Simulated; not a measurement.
Task: The mean radii <r> (bohr) of the occupied orbitals of an atom or ion are listed with their occupations. Calculated with a radial shooting solver on a logarithmic mesh with Libxc functionals: Dirac Kohn-Sham, LB94 model potential, spin-unpolarised, spherical densities, finite nucleus; Fermi nuclear charge, rms radius of each element as measured or else 0.836 A^(1/3) + 0.57 fm.

orbital  occ.      <r>
1s1/2       2  0.01409
2s1/2       2  0.05836
2p1/2       2  0.04732
2p3/2       4  0.05728
3s1/2       2   0.1516
3p1/2       2   0.1424
3p3/2       4   0.1601
3d3/2       4   0.1382
3d5/2       6   0.1435
4s1/2       2   0.3259
4p1/2       2   0.3233
4p3/2       4   0.3565
4d3/2       4   0.3503
4d5/2       6   0.3599
4f5/2       6   0.3398
4f7/2       5   0.3441

Name the element and its charge. Open shells, if any, fill j = l - 1/2 first.

Result: Z = 90, thorium, charge +33: Th33+ in [Kr] 4d10 4f11. The 1s radius gives Z: for a bare nucleus <r> = (2 gamma + 1)/(2Z) with gamma = sqrt(1 - (Z/c)^2), 0.01393 bohr for Z = 90, and screening makes it slightly larger (0.01409 here). The occupations add up to 57, and the charge is Z minus that.

The calculation behind this needed 0.14 s (wall time) on one thread (processor not recorded).
